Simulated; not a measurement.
Spin polarisation of the 3d1 shell in neutral scandium. Start: [Ar] 3d(up 0.5, down 0.5) 4s2; electrons of 3d are moved from spin down to spin up, other shells keep equal spins. Calculated with a radial shooting solver on a logarithmic mesh with Libxc functionals: scalar-relativistic Kohn-Sham, r2SCAN, spin-polarised, spherical densities, finite nucleus; meta-GGA in the generalised Kohn-Sham scheme; Fermi nuclear charge, rms radius of each element as measured or else 0.836 A^(1/3) + 0.57 fm. Estimate the energy gained and the exchange splitting at a moment of 1 Bohr magnetons.

Answer. At moment 1 the spin-polarisation energy is -0.243 eV and the 3d exchange splitting 0.964 eV, that is 0.964 eV per Bohr magneton; E = -I m^2/4 would give I = 0.973 eV.

Run times: of two timed runs behind this, the shorter needed 0.17 s of wall time and the longer 0.18 s, on one thread (processor not recorded).
